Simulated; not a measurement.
Reactions of C2H3BF2O, SMILES `O=CCB(F)F`.

Gas-phase electronic energies from the program, PBE0-D4/def2-TZVP geometries. CBS: MP2 limit from def2 TZ/QZ plus the TZ coupled-cluster correction, frozen cores. This one scheme is used for every species. Functionals use def2-TZVPP. For Ge outer-core shells are correlated without core-valence functions, which leaves a few kJ/mol of doubt a bond. Scalar relativity is left out up to krypton. Each species was taken in one conformer, which may not be the lowest.

| reaction | CCSD(T)/CBS(def2) (kJ/mol) |
| --- | --- |
| `O=CCB(F)F` + `COCN` → `COB(F)F` + `NCCC=O` | -131 |
| `O=CCB(F)F` + CH₃NH₂ → `NCCC=O` + `FBF` | 38 |
| `O=CCB(F)F` + `[NH2][GeH3]` → `O=C[NH][GeH3]` + `CB(F)F` | -77 |
| `O=CCB(F)F` + `CCO` → `CCOB(F)F` + `CC=O` | -128 |
| `O=CCB(F)F` + `[SiH3][SiH3]` → `FB(F)[SiH3]` + `O=CC[SiH3]` | 36 |
| `O=CCB(F)F` + H₂O → `OB(F)F` + `CC=O` | -120 |
| `O=CCB(F)F` + `O[SiH3]` → `O[SiH2]B(F)F` + `CC=O` | ? |
| `O=CCB(F)F` + `O[SiH3]` → `FB(F)O[SiH3]` + `CC=O` | -125 |
| `O=CCB(F)F` + `OC(F)Cl` → `OC(F)B(F)F` + `O=CCCl` | ? |
| `O=CCB(F)F` + `O[Si](F)(F)F` → `FB(F)[Si](F)(F)F` + `O=CCO` | ? |

Q: Fill in the missing values. (Estimate.)

A: Computed: `O=CCB(F)F` + `O[SiH3]` → `O[SiH2]B(F)F` + `CC=O`: +32.4 kJ/mol; `O=CCB(F)F` + `OC(F)Cl` → `OC(F)B(F)F` + `O=CCCl`: +56.0 kJ/mol; `O=CCB(F)F` + `O[Si](F)(F)F` → `FB(F)[Si](F)(F)F` + `O=CCO`: +239.2 kJ/mol.

Largest T1 diagnostic: 0.015, for `O=C[NH][GeH3]`.

Wall-clock times of runs on species here (3 to 12 atoms): PBE0-D4/def2-TZVPP single point (26 runs), 0.2 to 4.5 s each; PBE0-D4/def2-TZVP vibrational analysis (24 runs), 0.8 s to 4.2 min each. They ran on 2 to 4 threads of various AMD EPYC, Arm Neoverse and Intel Xeon processors (where recorded). Some hosts were shared, so the times are rough. The program was a development build.
